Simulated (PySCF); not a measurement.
# RaF2 at several levels of theory

Computed with PySCF 2.14.0 (density fitting, no spin-orbit coupling) at the geometry relaxed with PBE0:

```xyz
3
RaF2 (singlet)
Ra    0.0000    0.0000   -0.3837
F     1.8603    0.0000    0.9660
F    -1.8603    0.0000    0.9660
```

| level | basis | state | HOMO (eV) | gap (eV) | charge on Ra1 (e) | dipole about the centre of mass (D) | largest force component (eV/Å) |
| --- | --- | --- | --- | --- | --- | --- | --- |
| PBE0 | Ra CRENBL with ECP78, F def2-SVP | singlet | -7.49 | 5.86 | 1.17 | 7.77 | 0.05 |
| TPSS | the same | singlet | -5.79 | 3.80 | 1.07 | 7.35 | 0.21 |
| PBE0 | Ra CRENBL with ECP78, F def2-TZVP | singlet | -7.95 | 6.28 | 1.43 | 8.32 | 0.32 |

Charges are Mulliken's, which hang on the basis. The relaxation used the grid (50, 194), these runs (75, 302) or, all-electron (x2c bases, spin-free X2C Hamiltonian), (99, 590).

Q: What does BP86 with Ra CRENBL with ECP78, F def2-SVP give here?

A: state singlet, HOMO (eV) -5.80, gap (eV) 3.81, charge on Ra1 (e) 1.03, dipole about the centre of mass (D) 7.19, largest force component (eV/Å) 0.23. Time: 1.2 s on 2 threads of Arm Neoverse V2 (shared host), from an already converged density.

In the first row's basis the gap widens with exact exchange: 3.8 eV for TPSS, BP86 (none); 5.9 eV for PBE0 (a fixed share).
